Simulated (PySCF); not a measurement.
## Converging AlAt in the basis (CCSD(T))

PySCF, RHF reference; singlet, unpaired electrons none; De to Al + At without counterpoise correction. Frozen cores follow the default of each basis and core potential.

```json
{"basis": "def2-SVP", "relativity": "scalar-relativistic core potentials", "functions": "44", "Re (Å)": "2.648", "ωe (cm⁻¹)": "295", "De (eV)": "3.43", "frozen orbitals": "9"}
{"basis": "cc-pV(D+d)Z/cc-pVDZ-PP", "relativity": "scalar-relativistic core potentials", "functions": "46", "Re (Å)": "2.660", "ωe (cm⁻¹)": "294", "De (eV)": "3.36", "frozen orbitals": "9"}
{"basis": "def2-SVPD", "relativity": "scalar-relativistic core potentials", "functions": "59", "Re (Å)": "2.663", "ωe (cm⁻¹)": "285", "De (eV)": "3.42", "frozen orbitals": "9"}
```

Question: How does each smaller set differ from the one with most functions, def2-SVPD?

Answer: def2-SVP: -1.5 pm, +3.5 % in ωe, +0.01 eV in De; cc-pV(D+d)Z/cc-pVDZ-PP: -0.3 pm, +3.2 % in ωe, -0.06 eV in De. All at CCSD(T); the set with most functions is neither the basis-set limit nor always the best.

Correlated steps freeze 9 core orbitals. Correlated levels converge slowly with the basis: in double zeta they bind strong bonds too weakly, by up to about 1 eV, and carry superposition errors of some tenths. These are scalar-relativistic numbers at best; spin–orbit coupling would shift them, the dissociation energy most. Where the molecule has an RHF reference, its open-shell atoms are computed with UHF.
